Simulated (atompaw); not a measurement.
## LDA (PW92) PAW (atompaw) dataset for Hf (Z = 72), scalar-relativistic all-electron reference.

Input for atompaw 4.2.0.5:

```
Hf 72
LDA-PW scalarrelativistic loggrid 2001 logderivrange -5 5 251
6 6 5 4 0 0
6 0 1
6 1 1
5 2 2
0 0 0
c
c
c
c
c
v
c
c
c
v
v
c
c
v
c
2
3.00 2.70 2.75 1.60
y
0.55
n
n
y
0.6
n
custom polynom vanderbiltortho besselshape
bessel
3.00
3.00
1.80
3.00
3.00
3.00
PWSCFOUT
UPFDX 0.0125d0 UPFXMIN -7.d0 UPFZMESH 72.d0
END
```

Command:

```bash
atompaw < Hf.input > Hf.log
```

Output (summary file):

```
Completed calculations for Hf (AE)

 Exchange-correlation type: LDA, Perdew-Wang correlation

 Radial integration grid is logarithmic
 r0 =   9.4764859E-05 h =   6.8230699E-03   n =      2001 rmax =   8.0000000E+01

 Scalar relativistic calculation

 AEatom converged in  34 iterations
   nz     =  72.00
   delta  =       5.022216970205E-16

 All Electron Orbital energies:
  n  l      occupancy      energy
  1  0      2.0000000E+00 -4.7945881E+03
  2  0      2.0000000E+00 -8.2013911E+02
  3  0      2.0000000E+00 -1.8691417E+02
  4  0      2.0000000E+00 -3.7694527E+01
  5  0      2.0000000E+00 -5.0465502E+00
  6  0      1.0000000E+00 -4.5510439E-01
  2  1      6.0000000E+00 -7.2041635E+02
  3  1      6.0000000E+00 -1.5712758E+02
  4  1      6.0000000E+00 -2.7917926E+01
  5  1      6.0000000E+00 -2.7336425E+00
  6  1      1.0000000E+00 -1.5845240E-01
  3  2      1.0000000E+01 -1.2181302E+02
  4  2      1.0000000E+01 -1.5284243E+01
  5  2      2.0000000E+00 -3.0054642E-01
  4  3      1.4000000E+01 -1.3611619E+00

 Total energy
   Total                    :   -30138.11361723715891

 ---
 Completed calculations for Hf (SC)

 Exchange-correlation type: LDA, Perdew-Wang correlation

 Radial integration grid is logarithmic
 r0 =   9.4764859E-05 h =   6.8230699E-03   n =      2001 rmax =   8.0000000E+01

 Scalar relativistic calculation

 SCatom converged in   3 iterations
   nz     =  72.00
   delta  =       6.143141398787E-17

 Valence Electron Orbital energies:
  n  l      occupancy      energy
   6  0      1.0000000E+00 -4.5510439E-01
   5  1      6.0000000E+00 -2.7336425E+00
   6  1      1.0000000E+00 -1.5845240E-01
   5  2      2.0000000E+00 -3.0054642E-01

 Total energy
   Total                    :   -30138.11361723658410
   Valence                  :     -645.62818371946651

 PAW parameters:
       lmax =            2
         rc =    3.0044654809515108
        irc =         1520
   rc_shape =    2.7121731898223103
    rc_vloc =    2.7682632724426979
    rc_core =    1.6037581227859614
   Vloc: truncated form - Vps(r)=A.sin(qr)/r for r<rc
   Projector type: polynomial pseudization + Vanderbilt ortho.
   Bessel compensation charge shape zeroed at   2.7122E+00

 Number of basis functions     6
 No.   n  nodes  l      Energy         Cp coeff         Occ
  1    6    5    0   -0.4551044E+00  0.2141464E+04  0.1000000E+01
  2  999    6    0    0.5500000E+00  0.5862067E+02  0.0000000E+00
  3    5    3    1   -0.2733642E+01 -0.2911390E+00  0.6000000E+01
  4    6    4    1   -0.1584524E+00  0.2347514E+02  0.1000000E+01
  5    5    2    2   -0.3005464E+00  0.1006340E+03  0.2000000E+01
  6  999    3    2    0.6000000E+00  0.2076899E+02  0.0000000E+00

 Eigenvalues of overlap operator (in the basis of projectors):
    1        8.04811405E-02
    2        5.57306928E-01
    3        1.23760762E+00
    4        2.82734085E+01
    5        4.15189433E+01
    6        1.67090270E+02

 Orbital leakage outside PAW augmentation regions
   orb  is_core?  %out_of_sphere
   1 0    T           0.00
   2 0    T           0.00
   3 0    T           0.00
   4 0    T           0.00
   5 0    T           0.05
   6 0    F          56.91
   2 1    T           0.00
   3 1    T          -0.00
   4 1    T           0.00
   5 1    F           0.51
   6 1    F          86.12
   3 2    T           0.00
   4 2    T           0.00
   5 2    F          23.68
   4 3    T           0.06

 Summary of PAW energies
   Total valence energy     :   -645.62818388505207
   Smooth energy            :     24.07373268016633
   One center               :   -669.70191656521843
   Smooth kinetic           :     23.38515738337855
   Vloc energy              :     12.49101571616034
   Smooth exch-corr         :    -15.06939133230251
   One-center xc            :   -581.95579039188226
```

The run took about 9.7 s on one core of a shared server CPU.
